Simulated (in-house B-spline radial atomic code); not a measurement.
How numerical settings move a run on Es⁺, [Rn] 5f11 7s1. Computed with an all-electron radial atomic-structure program (B-spline basis): Dirac-Hartree-Fock, average of configuration, Fermi nucleus of rms radius 5.85048 fm.

Command:
```bash
python run_scf.py task.json out
```
Settings of the sound reference run:
```
Z                99
electrons        98
configuration    [Rn] 5f11 7s1
hamiltonian      dirac
method           hf
spin_polarised   False
nucleus          fermi
rms_radius       5.850477
mass_number      252
atomic_mass      252.083
speed_of_light   137.036
knot_spacing     0.22
spline_order     8
gauss_points     12
box_radius       35.29
max_iterations   70
damping          0.5
damped_steps     3
diis_vectors     10
tolerance        1e-08
start            Thomas-Fermi
```

Time taken, with all properties: 2.1 s on 1 thread of Intel(R) Xeon(R) 6975P-C (shared host).

It converges in 11 iterations to -33952.574135 hartree, with 7s1/2 at -11.4682 eV. The other runs change the listed settings, some to values that make no sense; their results aren't properties of the atom or ion. Radii are in bohr (the nuclear one in fm), a minus after a letter asks for a j subshell, and «unchanged» means within 1e-8 hartree. The run stops when the residual is below 10 × tolerance × max(1, Z/10), or a noise floor if that is larger, and the energy moves by less than 1e-8 × √|E| hartree; so very loose and very tight tolerances often act alike.

| changed settings | outcome |
| --- | --- |
| start = bare nucleus | converged in 14 iterations, energy unchanged, 7s1/2 level -6.0e-06 eV |
| diis_vectors = 2 | converged in 13 iterations, energy unchanged |
| spline_order = 7 | converged in 11 iterations, energy -1.16e-06 hartree from the reference |
| diis_vectors = 0 | converged in 22 iterations, energy unchanged, 7s1/2 level -8.6e-07 eV |
| spline_order = 6 | converged in 11 iterations, energy +5.58e-05 hartree from the reference, 7s1/2 level +2.4e-06 eV |
| spline_order = 3, box_radius = 10.59, max_iterations = 100, damping = 0.2, start = bare nucleus | converged in 13 iterations, energy +1.50e+00 hartree from the reference, 7s1/2 level +2.5e-02 eV (the program warns: 7s1/2 reaches the box edge) |
| spline_order = 10 | converged in 11 iterations, energy +3.62e-06 hartree from the reference |
| spline_order = 3 | converged in 10 iterations, energy +1.50e+00 hartree from the reference, 7s1/2 level +2.0e-02 eV |
| diis_vectors = 20 | converged in 11 iterations, energy unchanged |
| diis_vectors = 4 | converged in 10 iterations, energy unchanged, 7s1/2 level +3.3e-06 eV |
| spline_order = 5 | converged in 11 iterations, energy +1.29e-03 hartree from the reference, 7s1/2 level +3.4e-05 eV |
| electrons = 99, configuration = [Rn] 5f11 7s1 8s-1, max_iterations = 60 | stopped with error: j subshells need the Dirac Hamiltonian and l > 0 |

**Question.** What happens with gauss_points = 16, max_iterations = 3?

**Answer.** Not converged after 3 iterations, last residual 6.8e-02, last energy +2.39e-02 hartree from the reference.

**Question.** What happens with spin_polarised = True?

**Answer.** Stopped with error: spin polarisation is not served with the Dirac Hamiltonian.

**Question.** What happens with spline_order = 4?

**Answer.** Converged in 11 iterations, energy +3.43e-02 hartree from the reference, 7s1/2 level +6.7e-04 eV.

**Question.** What happens with gauss_points = 3, max_iterations = 3, damping = 0.2, damped_steps = 30?

**Answer.** Not converged after 3 iterations, last residual 2.5e-02, last energy +4.97e-02 hartree from the reference.
